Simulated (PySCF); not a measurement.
Fill in the blanks.

Compound: C6H5NP2S.
InChI=1S/C6H5NP2S/c1-10-5-3-8-6(2-7)9-4-5/h3-4H,1H3

Conformer (atom-mapped SMILES and torsion angles): `[CH3:1][S:2][c:3]1[cH:4][p:5][c:6]([C:7]#[N:8])[p:9][cH:10]1`: C1–S2–C3–C4 -179°.

| property | level | value |
| --- | --- | --- |
| point group | PBE0-D3(BJ)/def2-SVP | Cs |
| rotational constants A, B, C | PBE0-D3(BJ)/def2-SVP | ? |
| dipole moment | CAM-B3LYP/def2-SVPD | 7.11 D |
| HOMO energy | CAM-B3LYP/def2-SVPD | -8.20 eV |
| LUMO energy | CAM-B3LYP/def2-SVPD | -1.80 eV |
| lowest singlet excitation | TDDFT CAM-B3LYP/def2-SVPD | 3.75 eV (331 nm, f = 0.001) |
| strongest line among the 10 lowest singlet transitions | TDDFT CAM-B3LYP/def2-SVPD | S6 at 5.02 eV (247 nm, f = 0.314) |
| lowest triplet excitation (Tamm–Dancoff) | TDA CAM-B3LYP/def2-SVPD | 2.70 eV |
| static isotropic polarisability | CAM-B3LYP/def2-SVPD | 153.6 au |
| vertical electron affinity | ΔSCF CAM-B3LYP/def2-SVPD | ? |
| electronic spatial extent ⟨r²⟩ about the centre of nuclear charge | CAM-B3LYP/def2-SVPD | ? |
| 13C chemical shifts (computed TMS as zero) by class | GIAO KT3/pcSseg-1 | 148.9 (1 C), 140.4 (2 C), 140.0 (1 C), 116.4 (1 C), 18.3 (1 C) ppm |
| 1H chemical shifts (computed TMS as zero) by class | GIAO KT3/pcSseg-1 | 8.21 (2 H), 2.35 (3 H) ppm |
| isotropic shieldings of nuclei other than C and H, by class | GIAO KT3/pcSseg-1 | -58 (1 N), 83 (2 P), 435 (1 S) ppm |

Gas-phase values; electronic properties from PySCF, density fitting. One conformer (not necessarily the lowest) at the PBE0-D3(BJ)/def2-SVP geometry, without solvent or vibrations. NMR classes are plain means over equivalent atoms (diastereotopic ones count apart unless rotation or inversion swaps them), as if these changed places fast; in this geometry the members of some classes differ.

Problem. Give the electronic spatial extent ⟨r²⟩ about the centre of nuclear charge.

Solution. 2580 bohr².

Problem. Give the rotational constants A, B, C.

Solution. 2.159, 0.483, 0.396 GHz.

Problem. Give the vertical electron affinity.

Solution. 1.30 eV.

−ε(LUMO) is 1.80 eV against a ΔSCF electron affinity of 1.30 eV. The polarisability is 22.76 Å³ as a volume (1 au = 0.148185 Å³), or 1.63 au for each of the 94 electrons. The vertical singlet–triplet gap S1 − T1 is 1.05 eV (TDDFT singlet less Tamm–Dancoff triplet; S1: HOMO→LUMO+1, weight 0.71; T1: HOMO→LUMO, weight 0.64). No computed singlet falls in the visible range (750 to 380 nm, 1.65 to 3.26 eV); S1 lies 0.49 eV above its blue end.

Wall-clock times with 15 atoms in the input: KT3/pcSseg-1 NMR shielding, 90 s; PBE0-D3(BJ)/def2-SVP geometry optimisation, 3.4 min; TDDFT CAM-B3LYP/def2-SVPD, 14 min. They ran on one thread of Arm Neoverse N1. This isn't a like-for-like benchmark. The hosts were shared, so the times are rough.
